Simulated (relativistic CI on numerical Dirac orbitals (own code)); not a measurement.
Radial Dirac CI calculation of Ts55+.

Command:

```sh
python run_levels.py task.json out
```

Input:

```
atom Ts  Z=117  charge=55  electrons=62
nucleus A=294  rms_radius_fm=6.1289
hamiltonian dirac-coulomb  breit=on  qed=on  c_scale=1
orbitals kli  potential=per-configuration
slater_scale 1
correlation none
mixing on
grid step=0.08 r_max=3.6
scf mixing=0.4 start=green max_iterations=80 tolerance=2e-08 node_fill=0.05
configurations
  [Kr] 4d10 4f14 5s2
  [Kr] 4d10 4f14 5s 5p
  [Kr] 4d10 4f14 5p2
end
```

Output:

```
SCF 1: [Kr] 4d10 4f14 5s2
 iter      energy (Ha)   residual   last orbital (Ha)
    1    -50775.009316   1.12e+01   -175.17779
    2    -51376.349870   6.08e+00   -143.29298
    3    -51601.477203   5.43e-01   -111.77071
    4    -51604.493845   3.89e-01   -112.42453
    5    -51605.304830   2.17e-02   -110.58487
    6    -51605.302395   1.73e-03   -110.52117
    7    -51605.302932   4.78e-04   -110.51666
    8    -51605.303051   3.05e-06   -110.51809
    9    -51605.303053   5.82e-06   -110.51811
   10    -51605.303052   5.95e-09   -110.51809
SCF 2: [Kr] 4d10 4f14 5s 5p
 iter      energy (Ha)   residual   last orbital (Ha)
    1    -50761.727912   1.12e+01   -147.05854
    2    -51362.778348   6.07e+00   -119.77117
    3    -51587.931155   5.38e-01    -93.40995
    4    -51590.877310   3.85e-01    -93.79009
    5    -51591.681249   2.08e-02    -92.28062
    6    -51591.679358   2.20e-03    -92.23223
    7    -51591.680019   4.42e-04    -92.22863
    8    -51591.680112   3.43e-06    -92.22958
    9    -51591.680115   4.82e-06    -92.22959
   10    -51591.680114   1.24e-08    -92.22958
SCF 3: [Kr] 4d10 4f14 5p2
 iter      energy (Ha)   residual   last orbital (Ha)
    1    -50747.954849   1.12e+01   -147.05854
    2    -51348.784959   6.07e+00   -119.73594
    3    -51574.009480   5.36e-01    -93.36241
    4    -51576.871712   3.82e-01    -93.73403
    5    -51577.673448   2.00e-02    -92.23040
    6    -51577.672451   2.14e-03    -92.18380
    7    -51577.673018   4.53e-04    -92.18006
    8    -51577.673091   2.33e-06    -92.18109
    9    -51577.673093   4.49e-06    -92.18110
   10    -51577.673092   2.03e-08    -92.18109
   11    -51577.673092   3.42e-09    -92.18109
orbital energies (Ha): 4s -213.1443  4p1/2 -203.9785  4p3/2 -166.2566  4d3/2 -151.7303  4d5/2 -145.7992  4f5/2 -127.1565  4f7/2 -125.3247  5s -110.5181
configuration averages (Ha): Dirac-Coulomb, Breit, QED
  5s2                         -51605.303052   93.749380   66.322739
  5s 5p                       -51591.680114   93.742854   66.243547
  5p2                         -51577.673092   93.736145   66.164096
levels: no., configuration, term, J, E (cm-1), weight
   1 5s2                    1S   0                0.0  1.00
   2 5s 5p                  3P*  0           898759.3  1.00
   3 5s 5p                  3P*  1           972478.4  0.69
   4 5p2                    3P   0          2026427.2  0.67
   5 5s 5p                  3P*  2          3947232.1  1.00
   6 5s 5p                  1P*  1          4067249.9  0.69
   7 5p2                    3P   1          5000173.0  1.00
   8 5p2                    1D   2          5031877.4  0.66
   9 5p2                    3P   2          8044398.4  0.66
  10 5p2                    1S   0          8121798.6  0.68
lowest total energy -51445.269378 Ha
warning: orbitals of one symmetry overlap by 1.1e-05
end: converged
```

Against the reference input this run has: grid step 0.08. The reference run ends at -51445.288215 Ha with Breit and QED terms. The iteration limit was 80 against 150. This setting is bad on purpose; its numbers may not be properties of the ion.
